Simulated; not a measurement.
Reaction (difluorocarbene loss): `F[SiH](Cl)C(F)(F)F` → `F[SiH](F)Cl` + `F[C]F`

Calculated with an electronic-structure code (gas phase, PBE0-D4/def2-TZVP geometries, no zero-point term in ΔE). CCSD(T)/CBS adds triple-zeta CCSD(T) − MP2 to the extrapolated MP2 energy (def2 sets, frozen cores). This one scheme is used for every species. DFT in def2-TZVPP.

`F[SiH](Cl)C(F)(F)F`:

Cartesian coordinates in Å:
```
F -1.457 0.651 1.327
Si -0.242 -0.259 0.881
Cl 1.382 0.147 2.009
C 0.160 0.207 -0.946
F -0.905 -0.013 -1.736
F 0.509 1.490 -1.091
F 1.168 -0.543 -1.421
H -0.616 -1.679 0.976
```

`F[SiH](F)Cl`:

```xyz
5

F    -0.575    1.236    0.820
Si   -0.053    0.044   -0.070
F    -1.193   -1.044   -0.128
Cl    1.580   -0.761    0.800
H     0.241    0.526   -1.422
```

`F[C]F`:

```xyz
3

F     0.981    0.400   -0.006
C    -0.199    0.132   -0.470
F    -0.783   -0.532    0.477
```

```
  level  ΔE (kJ/mol)
   BLYP         38.0
r2SCANh         77.5
```

(1) What does CCSD(T)/CBS give? (An estimate is asked.)

Largest T1 diagnostic among the species: 0.017.

Results:

(1) The program gave: +52.5 kJ/mol. The listed levels differ from it by -14.5, 25.0 kJ/mol.

Leaving LDA and LC-ωPBE aside and taking each functional with its dispersion term where it has one, the values, not all of them listed here, spread over 36.3 kJ/mol, from B2PLYP to PBE0-D4. LDA lies +53.7 kJ/mol from PBE without D4. From PBE to PBE0 (25 % exact exchange), in def2-TZVPP and without D4, ΔE moves by +4.6 kJ/mol.

CCSD(T)/CBS has its own doubt, a few kJ/mol and more with outer-core shells, so smaller differences from it don't rank the levels.

Wall-clock times of runs on species here (3 to 8 atoms): LC-wPBE/def2-TZVPP single point, 0.86 s on 2 threads; PBE0-D4/def2-TZVPP single point (3 runs), 0.77 to 4.1 s each on 2 to 4 threads; PBE0-D4/def2-TZVP relaxation (3 runs), 6.5 to 44 s each on 2 to 4 threads; PBE0-D4/def2-TZVP vibrational analysis (3 runs), 4.8 s to 2.7 min each on 2 to 4 threads. The processor was AMD EPYC 7R13 (where recorded). Some hosts were shared with other jobs. The program was a development build.
